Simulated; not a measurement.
The numbers below are computed, except where a source is named.
Ionisation ladder of hassium, from Hs I to Hs X. Each ion is in the ground configuration listed by NIST, and IE = E(next ion) - E(this ion). Code: a radial shooting solver on a logarithmic mesh with Libxc functionals. Model: Dirac Kohn-Sham, PBEsol, spin-unpolarised, spherical densities, finite nucleus; open shells are shared between the two j in proportion to 2j + 1; Fermi nuclear charge, rms radius 5.97 fm (estimated from 0.836 A^(1/3) + 0.57 fm).

species,configuration,E (hartree),"IE, Delta-SCF (eV)",-e(HOMO) (eV),HOMO,"IE, NIST (eV)",kind,error (eV)
Hs I,[Rn] 5f14 6d6 7s2,-42851.5054,9.643,4.524,6d5/2,7.6,semi-emp.,+2.043
Hs II,[Rn] 5f14 6d5 7s2,-42851.1510,19.751,13.377,6d5/2,18.2,semi-emp.,+1.551
Hs III,[Rn] 5f14 6d5 7s1,-42850.4252,28.515,22.195,6d5/2,29.3,semi-emp.,-0.785
Hs IV,[Rn] 5f14 6d4 7s1,-42849.3773,37.911,33.069,6d5/2,37.7,semi-emp.,+0.211
Hs V,[Rn] 5f14 6d4,-42847.9841,50.356,43.159,6d5/2,51.2,semi-emp.,-0.844
Hs VI,[Rn] 5f14 6d3,-42846.1335,63.049,55.427,6d5/2,64.0,semi-emp.,-0.951
Hs VII,[Rn] 5f14 6d2,-42843.8165,76.332,68.325,6d5/2,78.1,semi-emp.,-1.768
Hs VIII,[Rn] 5f14 6d1,-42841.0114,90.136,81.774,6d5/2,91.7,semi-emp.,-1.564
Hs IX,[Rn] 5f14,-42837.6989,159.00,140.67,6p3/2,160,theory,-0.9
Hs X,[Rn] 5f13,-42831.8559,183.65,160.12,6p3/2,174,theory,+9.7

Reference values: NIST Atomic Spectra Database (exp. = measured, semi-emp. = semi-empirical, theory = theoretical value adopted there). The ionisation energy per charge of the ion left behind rises most, in proportion, at Hs IX ([Rn] 5f14), from 11.267 to 17.666 eV. Against the entries that are not theoretical the mean signed error is +3.3 % and the largest +26.9 %. Spin polarisation and multiplet splitting are left out, so open shells lie too high by an amount that depends on their filling. Sharing an open shell by 2j + 1 raises it above the true ground level by a part of the spin-orbit splitting, which enters the differences from NIST.

Beside tabulated values, note that spin-unpolarised runs miss the spin-polarisation part of the exchange energy of open shells.

Run times: 11 timed runs behind this took 0.14 to 2.7 s of wall time each (median 0.16 s), on one thread (processor not recorded).
